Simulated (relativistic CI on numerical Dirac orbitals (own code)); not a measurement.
These numbers are calculated, not measured: Dirac-Coulomb-Breit CI, orbitals from a KLI potential per configuration, model QED (radiative potential, 1s self-energy scaled to tabulated hydrogen-like ionisation energies up to Z = 110 and extrapolated), unscaled Slater integrals (own radial code, finite nucleus).

The strongest absorption lines from the ground level of an ion, among the configurations computed and to levels below about 2360 eV (vacuum wavelength in Å, gf): 10.124 (1.6), 10.132 (4), 10.175 (4), 10.483 (0.13), 10.980 (1.6), 10.996 (0.44), 11.274 (0.56), 26.271 (1.3).

Question: Which ion is it?
A. Es66+
B. Db72+
C. Ts84+
D. Rg78+

Answer: D. Rg78+ has 33 electrons and the ground level 4s²4p³ ²P°3/2; the strongest line goes to 4s²4p²4d ²D3/2. The pattern of lines fixes the number of electrons, and along that sequence the line energies rise steadily with the charge (about as its square where n changes within one kind of shell, about linearly where n is kept but much faster in heavy ions where fine structure, which grows about as Z⁴, sets the gap, and irregularly where shells cross), which fixes Z. Configurations outside the model, such as inner-shell arrays, can give stronger lines. At this charge energies of transitions that change n are usually good to better than 1 %, and those within a shell (Δn = 0) to a few per cent.

LS names give the leading component of a level, which can be under half, so a name can repeat, a term be missing and a line seem to break the LS rules.

The run behind this needed 0.8 s on one thread (processor not recorded).
